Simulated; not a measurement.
Consider the ligand exchange at the Si–C bond: `O[SiH2][CH2][ZnH]` + `PS` → `O[SiH2]PS` + `[CH3][ZnH]`.

Calculated with an electronic-structure code (gas phase, PBE0-D4/def2-TZVP geometries, no zero-point term in ΔE). CCSD(T)/CBS adds triple-zeta CCSD(T) − MP2 to the extrapolated MP2 energy (def2 sets, frozen cores). This one scheme is used for every species. DFT in def2-TZVPP. Scalar relativity is left out up to krypton. One conformer a species, not always the lowest.

Question: Is it downhill or uphill in electronic energy at CCSD(T)/CBS, and by how much? (Estimate.)

Answer: the program gave: Nearly level: ΔE = +2.4 kJ/mol.

Question: What do these levels give: B2PLYP, CCSD(T)/def2-TZVPP, HF/def2-QZVPP, MP2/def2-QZVPP, SCS-MP2/def2-QZVPP, CCSD/CBS(def2)? (Best estimate.)

Answer: The calculation gave: B2PLYP 1.6, CCSD(T)/def2-TZVPP 5.5, HF/def2-QZVPP 12.5, MP2/def2-QZVPP 2.0, SCS-MP2/def2-QZVPP 4.2, CCSD/CBS(def2) 4.5 kJ/mol.

Largest T1 diagnostic among the species: 0.014.

In def2-TZVPP, CCSD(T) changes the Hartree–Fock value by −6.9 kJ/mol (the triples alone add −2.0 kJ/mol) and MP2 changes it by −8.7 kJ/mol. From PBE to PBE0 (25 % exact exchange), in def2-TZVPP and without D4, ΔE moves by +5.5 kJ/mol.

Wall-clock times of runs on species here (5 to 10 atoms): PBE0-D4/def2-TZVPP single point (4 runs), 1 to 3.8 s each on 2 to 4 threads; CCSD(T)/def2-QZVPP single point, 47 s on 2 threads. They ran on various Arm Neoverse and Intel Xeon processors. The hosts were shared with other jobs. The program was a development build.
